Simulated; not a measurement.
A set of 12 reactions (hydrogen abstraction), with CCSD(T)/CBS values in kJ/mol:

| reaction | ΔE |
| --- | --- |
| `[SiH3][SiH2]Cl` + `[CH3]`• → `[SiH2][SiH2]Cl`• + CH₄ | -78.3 |
| `F[SiH](F)O[SiH3]` + `[OH]`• → `F[SiH](F)O[SiH2]`• + H₂O | -114.3 |
| `[SiH3][SiH2]Cl` + `[SiH3]`• → `[SiH2][SiH2]Cl`• + SiH₄ | -12.9 |
| `F[SiH](F)O[SiH3]` + `[SiH3]`• → `F[SiH](F)O[SiH2]`• + SiH₄ | 8.3 |
| `CC(F)F` + F• → `[CH2]C(F)F`• + H–F | -121.8 |
| `CC[SeH]` + H• → `CC[Se]`• + H₂ | -105.1 |
| `B[NH][GeH3]` + Cl• → `B[N][GeH3]`• + HCl | 29.2 |
| `CC(F)F` + `[SiH3]`• → `C[C](F)F`• + SiH₄ | 48.5 |
| `CC(F)F` + Cl• → `C[C](F)F`• + HCl | 4.8 |
| `[OH][AlH][Cl]` + Cl• → `[O][AlH][Cl]`• + HCl | 96.4 |
| `[SiH3][SiH2]Cl` + `F[C](F)F`• → `[SiH2][SiH2]Cl`• + `FC(F)F` | -84.9 |
| `C=COC` + `[SiH3]`• → `[CH2]OC=C`• + SiH₄ | 42.3 |

Isolated molecules relaxed with PBE0-D4/def2-TZVP; ΔE leaves out vibrations. CCSD(T)/CBS is the MP2 limit (def2-TZVPP, def2-QZVPP) plus CCSD(T) − MP2 in def2-TZVPP, frozen cores. This one scheme is used for every species, atoms too. DFT in def2-TZVPP. B3LYP here is the variant with VWN-RPA as its local correlation; programs differ in this. HSE06 is defined as in plane-wave codes. No spin–orbit coupling; open shells (•) take unrestricted orbitals. Spin–orbit coupling would lower the free atoms: a little for Cl, F. Bonds to Ge, Se are less sure, by a few kJ/mol each and by 10 to 20 or more in all where they break to atoms, as the def2 sets lack core-valence functions. Scalar relativity is left out up to krypton. One conformer a species, not always the lowest.

Problem. Give the mean, mean absolute and largest difference (level minus CCSD(T)/CBS, kJ/mol) for: BLYP-D4, r2SCAN-D4, B97M-V, HSE06-D4, revPBE, PBE0, B3LYP, HSE06, BHLYP, LC-ωPBE, MP2/def2-SVP, CCSD(T)/def2-SVP, HF/def2-TZVPP, MP2/CBS(def2). (Best estimate.)

Solution. Computed: 
```tsv
level	mean	mean absolute	largest
BLYP-D4	-8.6	10.5	-27.6
r2SCAN-D4	-7.4	9.0	-31.7
B97M-V	-5.1	9.6	-29.9
HSE06-D4	-3.7	6.9	-16.3
revPBE	-10.0	11.5	-33.6
PBE0	-3.9	6.8	-17.1
B3LYP	-4.8	8.1	-17.5
HSE06	-4.1	6.9	-17.5
BHLYP	2.4	11.6	30.6
LC-ωPBE	-1.8	3.5	-9.7
MP2/def2-SVP	10.9	12.8	34.8
CCSD(T)/def2-SVP	9.1	9.7	42.3
HF/def2-TZVPP	14.4	26.0	79.0
MP2/CBS(def2)	1.0	11.1	-24.9
```

The largest T1 diagnostic in the set is 0.022, for `B[N][GeH3]`• (customary mark 0.045).

CCSD(T)/CBS is a level of theory with its own doubt, and the functionals carry their triple-zeta basis error, so these figures describe this set and don't rank the functionals.

Wall times of runs on species here (2 to 10 atoms): BLYP-D4/def2-TZVPP single point (26 runs), 0.1 to 5.5 s each on 2 to 4 threads; CCSD(T)/def2-SVP single point (26 runs), 0.1 to 12 s each on 2 to 4 threads; HSE06-D4/def2-TZVPP single point (9 runs), 0.45 to 6 s each on 2 threads; CCSD(T)/def2-QZVPP single point (12 runs), 0.15 s to 3.2 min each on 2 to 4 threads, plus one NVIDIA H100 GPU for one of the runs; PBE0-D4/def2-TZVP relaxation (26 runs), 0.15 to 93 s each on 2 to 4 threads; PBE0-D4/def2-TZVP vibrational analysis (26 runs), 0.15 s to 2.3 min each on 2 to 4 threads. They ran on various AMD EPYC, Arm Neoverse and Intel Xeon processors (where recorded). Some hosts and some GPUs were shared with other jobs. The program was a development build.
